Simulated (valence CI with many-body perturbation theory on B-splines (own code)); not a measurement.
**Md60+: magnetic and hyperfine properties of the levels**

Computed by valence CI with perturbative core correlation (CI+MBPT): five valence electrons over a frozen Dirac-Fock core [Kr], a basis of 7 s, 7 p, 8 d, 6 f, 4 g, 1 h functions for each j, with the one-electron correlation potential Σ1, the two-electron term Σ2, the three-electron term Σ3, Breit, model QED; selected CI, second order for the rest (own B-spline code, finite nucleus).

The last digits are not significant, and no measured levels were compared; by estimate large intervals hold to a few tenths of a per cent, small ones and those within an open d or f shell to about a per cent. The list stops below the first excitations out of the core. Only levels of the ground parity were solved; by the run's estimate the other parity begins above the list, which can be wrong where configurations are misplaced.

A/g_I is the dipole constant over the nuclear g factor μ/I (μ in nuclear magnetons, uniformly magnetised nucleus), B/Q the quadrupole constant per barn. Both hold the static response of the core; the bare values leave it out. Large factors of s and p1/2 electrons are usually good to 5 to 10 %; those of open d and f shells near neutrality can be off by tens of per cent, and small factors of p3/2, d and f electrons come from cancelling terms and can be off by a factor of two or in sign, in half-filled shells by more. B is blank for J = 1/2, where it vanishes, and for nearly pure S terms. Energies count from the lowest level.

Levels are named by their leading jj configuration (3d3/2^4 stands for four electrons in 3d with j = 3/2), which in mixed levels can hold well under half, so a name can repeat and another be missing. Letters in brackets count levels of one name in rising energy.

| Level | E (cm⁻¹) | g | A/g_I (MHz) | A/g_I bare | B/Q (MHz/b) | B/Q bare |
| --- | --- | --- | --- | --- | --- | --- |
| (4d3/2^4 4d5/2) J=5/2 | 0 | 1.224 | 32800 | 34600 | 73800 | 70700 |
| (4d3/2^3 4d5/2^2) J=5/2 [a] | 682430 | 1.317 | 16800 | 19200 | 22200 | 21100 |
| (4d3/2^3 4d5/2^2) J=7/2 [a] | 736990 | 1.170 | 37100 | 38400 | 85900 | 83000 |
| (4d3/2^3 4d5/2^2) J=3/2 [a] | 746220 | 1.110 | 51500 | 52400 | 65300 | 63100 |
| (4d3/2^3 4d5/2^2) J=11/2 | 747930 | 1.089 | 51300 | 51900 | -13500 | -13900 |
| (4d3/2^3 4d5/2^2) J=9/2 | 773300 | 1.127 | 44900 | 45900 | 82100 | 79200 |
| (4d3/2^3 4d5/2^2) J=5/2 [b] | 792650 | 1.118 | 46700 | 47600 | -8600 | -8180 |
| (4d3/2^3 4d5/2^2) J=7/2 [b] | 811370 | 1.054 | 57200 | 57600 | -96800 | -93600 |
| (4d3/2^3 4d5/2^2) J=1/2 | 816380 | 1.696 | -33500 | -28000 |  |  |
| (4d3/2^3 4d5/2^2) J=3/2 [b] | 904660 | 0.810 | 92500 | 91100 | -92700 | -89700 |
| (4d3/2^2 4d5/2^3) J=5/2 [a] | 1412200 | 1.345 | 8600 | 11100 | 2480 | 2420 |
| (4d3/2^2 4d5/2^3) J=7/2 [a] | 1458000 | 1.208 | 31400 | 33000 | -1440 | -1400 |
| (4d3/2^2 4d5/2^3) J=11/2 | 1463900 | 1.094 | 49400 | 50100 | 619 | 631 |
| (4d3/2^2 4d5/2^3) J=9/2 [a] | 1471400 | 1.142 | 41900 | 43000 | -3920 | -3810 |
| (4d3/2^2 4d5/2^3) J=13/2 | 1492400 | 1.067 | 53800 | 54300 | -14.4 | 15.7 |
| (4d3/2^2 4d5/2^3) J=1/2 [a] | 1492600 | 0.404 | 159000 | 155000 |  |  |
| (4d3/2^2 4d5/2^3) J=3/2 [a] | 1502000 | 1.155 | 40400 | 41600 | 136 | 78.7 |
| (4d3/2^2 4d5/2^3) J=5/2 [b] | 1505500 | 1.019 | 61300 | 61500 | -4030 | -3850 |
| (4d3/2^2 4d5/2^3) J=9/2 [b] | 1534900 | 1.101 | 48400 | 49200 | 855 | 831 |
| (4d3/2^2 4d5/2^3) J=7/2 [b] | 1545100 | 0.982 | 67300 | 67200 | -2280 | -2190 |
| (4d3/2^2 4d5/2^3) J=3/2 [b] | 1552200 | 0.866 | 85200 | 84200 | 4350 | 4290 |
| (4d3/2^2 4d5/2^3) J=5/2 [c] | 1552600 | 1.052 | 56100 | 56400 | 3110 | 2940 |
| (4d3/2^2 4d5/2^3) J=1/2 [b] | 1583900 | 1.733 | -49600 | -44100 |  |  |
| (4d3/2^2 4d5/2^3) J=7/2 [c] | 1587900 | 1.026 | 60500 | 60700 | 2000 | 1920 |
| (4d3/2^2 4d5/2^3) J=9/2 [c] | 1629500 | 1.102 | 48300 | 49100 | 11300 | 11000 |
| (4d3/2^2 4d5/2^3) J=3/2 [c] | 1696600 | 1.177 | 36700 | 38000 | -9780 | -9510 |
| (4d3/2^2 4d5/2^3) J=5/2 [d] | 1721500 | 1.175 | 36800 | 38100 | 8550 | 8310 |

Run time: the calculation behind this took 2.7 min on one thread of Intel Xeon 6975P-C (Granite Rapids). The host was shared with other jobs.
